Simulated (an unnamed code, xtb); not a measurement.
One start, two levels: WH3F3, start shape: octahedral, trans F/F, F/H, H/H.

```xyz
7

W     -0.0021     0.0289    -0.0265
H      0.6286     1.3658     1.3807
H     -0.6328    -1.3080    -1.4337
H     -0.1098     1.5304    -1.4047
F     -2.2011     0.4279     0.5800
F      0.1202    -1.6748     1.5373
F      2.1970    -0.3701    -0.6331
```
Charge 0, spin multiplicity 1.

With GFN2-xTB as run in xtb the first stationary point (minimum) lies 50.1 kcal/mol below the start; the intended bonds are there, in a shape that is octahedral, trans F/F, F/H, H/H; point group C2v.

### Question
What does PBE0/def2-TZVP with def2 ECPs, restricted in the unnamed code give from the same start?

### Answer
The same connectivity: the first stationary point (first-order saddle, 100i cm⁻¹; C2v, six-coordinate with largest angles of 180° and 177°, trans F/F, F/H, probably held by the symmetry of the start) lies 231.6 kcal/mol below the start; after following the imaginary mode down by a further 0.59 kcal/mol, the intended bonds are there, in a shape that is six-coordinate with largest angles of 165° and 162°, trans F/F, F/H; point group Cs.
Bonds (Å): W1–H2 1.666, W1–H3 1.697, W1–H4 1.722, W1–F5 1.820, W1–F6 1.910, W1–F7 1.820; angles (°): H2–W1–H3 112.7, H2–W1–H4 64.5, H2–W1–F5 98.7, H2–W1–F6 100.6, H2–W1–F7 98.7, H3–W1–H4 48.3, H3–W1–F5 84.1, H3–W1–F6 146.7, H3–W1–F7 84.1, H4–W1–F5 91.3, H4–W1–F6 165.1, H4–W1–F7 91.3, F5–W1–F6 91.0, F5–W1–F7 161.7 (the first ones only). Spin–orbit coupling is left out, which matters for heavy atoms. Bonds are judged by distance (1.2 times the sum of covalent radii, 1.32 for bridging hydrogen, 1.5 where pieces are held stiffly; atoms across a flat four-ring of two O, N, S or halogen bridges, and doubly bridged s-block atoms, are not joined).
